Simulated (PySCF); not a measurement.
Species: C₇H₆N₂.
Bonds: C1–C2 (aromatic), C2–C3 (aromatic), C3–N4 (aromatic), N4–C5 (aromatic), C5–N6 (aromatic), N6–C7 (aromatic), C7–C8 (aromatic), C8–C9 (aromatic), C1–C9 (aromatic), N4–C8 (aromatic). Hydrogens: H10 on C1; H11 on C2; H12 on C3; H13 on C5; H14 on C7; H15 on C9.

Level: CAM-B3LYP/def2-SVPD in PySCF, non-relativistic, on one gas-phase PBE0-D3(BJ)/def2-SVP geometry that isn't relaxed in the solvent. The solvent is an IEF-PCM continuum (cavity from Bondi-type radii × 1.2), and excitations are vertical TDDFT with non-equilibrium linear response and a frozen core. Specific hydrogen bonds and non-electrostatic terms are outside this model.

Gas-phase singlets (H = HOMO, L = LUMO):

```
state  E (eV)  λ (nm)      f  leading configuration
   S1   3.912     317  0.055                H→L 96%
   S2   5.032     246  0.098              H→L+1 72%
   S3   5.591     222  0.000              H→L+2 93%
   S4   6.213     200  0.002              H-2→L 88%
   S5   6.229     199  0.001              H→L+3 92%
```

Problem. Give the list for chloroform (ε = 4.711), n² = 2.09.

Solution. 
```
state  E (eV)  λ (nm)      f  leading configuration  change by rank (eV)
   S1   3.980     311  0.087                H→L 97%               +0.068
   S2   4.991     248  0.181              H→L+1 80%               -0.041
   S3   5.662     219  0.001              H→L+2 92%               +0.071
   S4   6.148     202  0.771              H-1→L 76%               -0.065
   S5   6.441     193  0.000              H→L+3 92%               +0.212
```

Problem. What are the lowest 5 singlets in acetone (ε = 20.49)?

Solution. 
```tsv
state	E (eV)	λ (nm)	f	leading configuration	change by rank (eV)
S1	4.027	308	0.086	H→L 97%	+0.115
S2	5.003	248	0.173	H→L+1 80%	-0.029
S3	5.675	218	0.001	H→L+2 92%	+0.084
S4	6.201	200	0.726	H-1→L 74%	-0.012
S5	6.457	192	0.113	H→L+5 85%	+0.228
```

Problem. The ground-state energy changes by -0.311 eV from gas to acetone. By how much does the total energy of gas-phase S1 change?

Solution. E(S1) = E(S0) + excitation energy, so it changes by -0.311 + 0.115 = -0.196 eV: it is lowered less than the ground state, which is what a blue shift means. This is the vertical state, with the slow part of the continuum still set for S0.

Problem. How do the frontier levels move from gas to acetone?

Solution. 
```json
{"orbital": "LUMO+2", "gas (eV)": "1.24", "solvent (eV)": "1.47", "change (eV)": "+0.23"}
{"orbital": "LUMO+1", "gas (eV)": "0.95", "solvent (eV)": "1.00", "change (eV)": "+0.05"}
{"orbital": "LUMO", "gas (eV)": "-0.15", "solvent (eV)": "-0.02", "change (eV)": "+0.13"}
{"orbital": "HOMO", "gas (eV)": "-6.99", "solvent (eV)": "-6.96", "change (eV)": "+0.03"}
{"orbital": "HOMO-1", "gas (eV)": "-8.95", "solvent (eV)": "-8.96", "change (eV)": "-0.01"}
{"orbital": "HOMO-2", "gas (eV)": "-9.31", "solvent (eV)": "-9.70", "change (eV)": "-0.39"}
{"orbital": "HOMO-3", "gas (eV)": "-10.49", "solvent (eV)": "-10.44", "change (eV)": "+0.05"}
```

The HOMO–LUMO gap goes from 6.83 to 6.95 eV.

Cost: 3 timed runs behind this (TDDFT CAM-B3LYP/def2-SVPD; inputs of 15 atoms) took 66 s to 2.2 min of wall time each, on one thread (processor not recorded).
